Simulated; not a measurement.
CHFOSSi. The species carries charge 0 and has multiplicity 1. The bonds changed during the relaxation, so this is another structure than the one it started from.

Z-matrix (Å, degrees):
```
Si
F 1 1.591
C 1 1.999 2 99.4
S 1 1.962 2 123.9 3 -97.8
H 1 1.476 2 104.8 3 105.3
O 3 1.124 1 165.2 2 -124.8
```

Question: List the harmonic frequencies (cm⁻¹, unscaled) at PBE0-D4/def2-TZVP. (Estimate.)

Answer: the program gave: 100, 156, 255, 297, 369, 441, 664, 726, 847, 928, 2226, 2260.

Question: Is this a minimum?

Answer: Yes, all 12 modes are real.

Question: Give the ideal-gas thermochemistry at 298.15 K and 1 bar (rigid rotor, harmonic oscillator; point group C1, symmetry number 1).

Answer: Zero-point energy 55.4 kJ/mol; H(298) − E = 73.8 kJ/mol; entropy 331.8 J/(mol·K), of which translation 167.3, rotation 114.3, vibration 50.3; G(298) − E = -25.1 kJ/mol.

Wall-clock times of runs on this molecule (6 atoms): PBE0-D4/def2-TZVP relaxation, 36 s; PBE0-D4/def2-TZVP vibrational analysis, 1.8 min. They ran on 2 threads of Arm Neoverse V1. The hosts were shared, and the program was a development build.
